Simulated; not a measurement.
The numbers below are computed, except where a source is named.
Species: Pa+. Configuration: [Rn] 5f2 7s2 (the NIST ground configuration). Level of theory: scalar-relativistic Kohn-Sham, PBEsol, spin-polarised, spherical densities, finite nucleus; open shells are filled with parallel spins first (spin-orbit coupling, left out, can overturn this in heavy ions); Fermi nuclear charge, rms radius 5.6995 fm; hard spherical wall at 15 bohr (a radial shooting solver on a logarithmic mesh with Libxc functionals).

Normalised radial functions P(r) = r R(r), r in bohr:

r,6p up,6p down
0.003164,0.0127,0.0126
0.004322,0.0205,0.0203
0.005952,0.0330,0.0327
0.008132,0.0513,0.0508
0.0112,0.0776,0.0768
0.01542,0.1106,0.1096
0.02107,0.1432,0.1418
0.02901,0.1608,0.1592
0.03964,0.1364,0.1351
0.05459,0.0435,0.0431
0.07517,-0.1060,-0.1049
0.1027,-0.2165,-0.2144
0.1414,-0.1500,-0.1485
0.1932,0.1110,0.1100
0.2661,0.3117,0.3086
0.3664,0.1098,0.1086
0.5006,-0.3315,-0.3284
0.6894,-0.4256,-0.4209
0.9418,0.0827,0.0833
1.297,0.7103,0.7049
1.772,0.8628,0.8598
2.44,0.5658,0.5702
3.36,0.2181,0.2246
4.591,0.0491,0.0522
6.322,0.0050,0.0055
8.637,0.0002,0.0002
11.89,0.0000,0.0000

6p up: eigenvalue -30.011 eV, 4 radial nodes at r = 0.0604, 0.172, 0.397, 0.906 bohr, <r> = 1.84 bohr, 90 % of the charge inside 2.65 bohr. 6p down: eigenvalue -29.107 eV, 4 radial nodes at r = 0.0604, 0.172, 0.397, 0.906 bohr, <r> = 1.86 bohr, 90 % of the charge inside 2.68 bohr.

Timing: the calculation behind this took 0.46 s (wall time) on one thread (processor not recorded).
